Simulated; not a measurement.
`C[SiH](O)[Si](O)(F)F` + `C#CN` → `C#CNC` + `O[SiH2][Si](O)(F)F`  (substitution at a C–Si bond)

Gas-phase electronic energies from the program, PBE0-D4/def2-TZVP geometries. CCSD(T)/CBS adds triple-zeta CCSD(T) − MP2 to the extrapolated MP2 energy (def2 sets, frozen cores). This one scheme is used for every species. DFT in def2-TZVPP. B3LYP here is the variant with VWN-RPA as its local correlation; programs differ in this. One conformer a species, not always the lowest.

```tsv
level	ΔE (kcal/mol)	difference from CCSD(T)/CBS
PBE-D4	19.4	-0.1
PBE0-D4	19.6	0.1
B3LYP-D4	18.8	-0.7
ωB97X-V	18.7	-0.8
PBE	18.8	-0.7
r2SCAN	19.9	0.4
PBE0	19.1	-0.4
HF/def2-TZVPP	16.5	-3.0
SCS-MP2/def2-TZVPP	18.3	-1.2
CCSD/def2-TZVPP	18.8	-0.7
CCSD(T)/def2-TZVPP	19.0	-0.5
HF/def2-QZVPP	16.4	-3.1
MP2/def2-QZVPP	19.9	0.4
HF/CBS(def2)	16.4	-3.1
MP2/CBS(def2)	20.1	0.6
CCSD/CBS(def2)	19.3	-0.2
CCSD(T)/CBS	19.5	0
```

Largest T1 diagnostic among the species: 0.012.

In def2-TZVPP, CCSD(T) changes the Hartree–Fock value by +2.5 kcal/mol (the triples alone add +0.2 kcal/mol) and MP2 changes it by +3.1 kcal/mol. The D4 term adds +0.9 kcal/mol with B3LYP and +0.5 kcal/mol with PBE0; it sums over pairs of atoms, weighted by their polarisabilities, and B3LYP, whose exchange is more repulsive, gets the larger term.

CCSD(T)/CBS has its own doubt, a few kJ/mol and more with outer-core shells, so smaller differences from it don't rank the levels.

Wall-clock times of runs on species here (6 to 13 atoms): PBE-D4/def2-TZVPP single point (4 runs), 0.6 to 4.9 s each on 2 to 4 threads, plus one NVIDIA H100 GPU for one of the runs; CCSD(T)/def2-QZVPP single point, 2.9 min on 2 threads. They ran on AMD EPYC 7R13 or Arm Neoverse V2 (where recorded). Some hosts and some GPUs were shared, and the program was a development build.
